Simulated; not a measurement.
Consider the redistribution: `CO[SiH](O)O` + `O[Si](O)(O)[O][AlH2]` → `O[SiH](O)[O][AlH2]` + `CO[Si](O)(O)O`.

Program: an electronic-structure code. Geometries: PBE0-D4/def2-TZVP. ΔE: electronic, gas phase. CBS: MP2 limit from def2 TZ/QZ plus the TZ coupled-cluster correction, frozen cores. DFT in def2-TZVPP. B3LYP here is the variant with VWN-RPA as its local correlation; programs differ in this. Each species was taken in one conformer, which may not be the lowest.

`CO[SiH](O)O`:

Cartesian coordinates in Å:
```
C 1.625 -0.653 -0.040
O 0.650 0.306 -0.381
Si -0.832 0.384 0.308
O -1.786 -0.901 -0.004
O -1.532 1.726 -0.307
H 1.763 -0.721 1.045
H 1.354 -1.643 -0.419
H 2.573 -0.354 -0.491
H -0.694 0.400 1.778
H -2.181 -0.957 -0.876
H -0.939 2.413 -0.614
```

`O[Si](O)(O)[O][AlH2]`:

Cartesian coordinates in Å:
```
O -1.803 0.864 0.287
Si -0.629 -0.267 0.363
O -0.977 -1.430 -0.729
O -0.634 -0.790 1.915
O 0.838 0.266 -0.033
Al 1.971 0.840 -1.147
H -1.990 1.333 1.101
H -1.881 -1.748 -0.741
H 0.140 -1.268 2.213
H 3.491 0.636 -0.771
H 1.473 1.565 -2.458
```

`O[SiH](O)[O][AlH2]`:

```xyz
10

O    -1.405   -1.327   -1.029
Si   -0.722   -0.679    0.314
O     0.238   -1.839    0.942
O     0.083    0.669   -0.076
Al    1.246    1.892   -0.049
H    -1.734   -0.718   -1.691
H    -1.721   -0.332    1.343
H     0.518   -2.536    0.347
H     1.156    2.981   -1.189
H     2.341    1.890    1.088
```

`CO[Si](O)(O)O`:

```xyz
12

C    -0.114   -1.319    1.349
O    -0.255    0.037    0.991
Si    0.024    0.606   -0.506
O    -0.294    2.198   -0.341
O     1.537    0.299   -1.035
O    -0.890   -0.122   -1.647
H    -0.356   -1.417    2.408
H     0.911   -1.672    1.189
H    -0.791   -1.958    0.773
H    -0.185    2.735   -1.127
H     2.252    0.656   -0.508
H    -1.839   -0.043   -1.545
```

(1) Is it downhill or uphill in electronic energy at CCSD(T)/CBS, and by how much? (Estimate.)

(2) What do these levels give: PBE0-D4, B2PLYP, PBE0, B3LYP, SCS-MP2/def2-TZVPP, SCS-MP2/def2-QZVPP? (Estimate.)

Largest T1 diagnostic among the species: 0.012.

## Answers

(1) Computed: Uphill: ΔE = +1.8 kcal/mol.

(2) The calculation gave: PBE0-D4 1.9, B2PLYP 1.9, PBE0 1.9, B3LYP 1.9, SCS-MP2/def2-TZVPP 1.9, SCS-MP2/def2-QZVPP 1.8 kcal/mol.

Wall-clock times of runs on species here (10 to 12 atoms): PBE0-D4/def2-TZVPP single point (4 runs), 2.7 to 7 s each; MP2/def2-QZVPP single point (4 runs), 18 to 64 s each; PBE0-D4/def2-TZVP relaxation (4 runs), 25 s to 3.8 min each; PBE0-D4/def2-TZVP vibrational analysis (3 runs), 2.6 to 6 min each; CCSD(T)/def2-TZVPP single point (4 runs), 1.7 to 8.5 min each. They ran on 4 threads of various AMD EPYC and Arm Neoverse processors (where recorded). Some hosts were shared, and the program was a development build.
